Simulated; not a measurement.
C3H7AlO can be A, `C1C[O][AlH][CH2]1`, or B, `CO[CH]1[CH2][AlH]1`.

Calculated with an electronic-structure code (gas phase, PBE0-D4/def2-TZVP geometries, no zero-point term in ΔE). CCSD(T)/CBS is the MP2 limit (def2-TZVPP, def2-QZVPP) plus CCSD(T) − MP2 in def2-TZVPP, frozen cores. Functionals use def2-TZVPP. B3LYP here is the variant with VWN-RPA as its local correlation; programs differ in this. Each species was taken in one conformer, which may not be the lowest.

A:

Z-matrix (Å, degrees):
```
C
C 1 1.541
C 1 1.535 2 110.5
H 1 1.095 2 112.8 3 123.2
H 1 1.096 2 108.9 3 -118.6
Al 2 1.955 1 97.4 3 33.9
H 2 1.091 1 112.5 3 159.3
H 2 1.097 1 110.9 3 -81.2
O 3 1.417 1 110.9 2 -41.1
H 3 1.095 1 110.5 2 -162.3
H 3 1.099 1 109.8 2 79.6
H 6 1.578 2 140.0 1 162.6
```

B:

Z-matrix (Å, degrees):
```
C
O 1 1.399
H 1 1.100 2 111.0
H 1 1.091 2 107.6 3 119.9
H 1 1.099 2 111.7 3 -120.6
C 2 1.396 1 112.6 3 59.0
Al 6 1.940 2 130.7 1 -91.1
C 6 1.547 2 114.9 1 -169.2
H 6 1.100 2 111.6 1 63.2
H 7 1.577 6 162.1 2 69.9
H 8 1.087 6 118.0 2 -103.0
H 8 1.097 6 110.0 2 24.4
```

Problem. Which is lower in electronic energy at CCSD(T)/CBS, and by how much? (Estimate.)

Solution. Computed: A, by 354.4 kJ/mol.

Problem. Give E(B) − E(A) in kJ/mol with PBE0-D4, CCSD/def2-TZVPP, r2SCAN-D4, ωB97M-V, B3LYP, HF/def2-TZVPP, PBE-D4. (An estimate is asked.)

Solution. The program gave: PBE0-D4 344.0, CCSD/def2-TZVPP 358.3, r2SCAN-D4 345.0, ωB97M-V 351.7, B3LYP 340.2, HF/def2-TZVPP 367.4, PBE-D4 328.5. None reverses the order clearly.

Largest T1 diagnostic: 0.012.

In def2-TZVPP, CCSD(T) changes the Hartree–Fock value by −12.9 kJ/mol (the triples alone add −3.9 kJ/mol) and MP2 changes it by −5.9 kJ/mol. The D4 term adds +4.7 kJ/mol with B3LYP and +2.2 kJ/mol with PBE0; it sums over pairs of atoms, weighted by their polarisabilities, and B3LYP, whose exchange is more repulsive, gets the larger term.

Wall-clock times of runs on species here (12 atoms): PBE-D4/def2-TZVPP single point (2 runs), 1.2 to 3 s each; PBE0-D4/def2-TZVPP single point (2 runs), 1.4 to 3.4 s each; r2SCAN-D4/def2-TZVPP single point (2 runs), 1.9 to 5.5 s each; MP2/def2-QZVPP single point (2 runs), 9.5 to 28 s each; PBE0-D4/def2-TZVP relaxation (2 runs), 12 to 25 s each; CCSD(T)/def2-TZVPP single point (2 runs), 49 s to 3 min each. They ran on 4 threads of AMD EPYC 9R45 or Arm Neoverse V1. The hosts were shared with other jobs. The program was a development build.
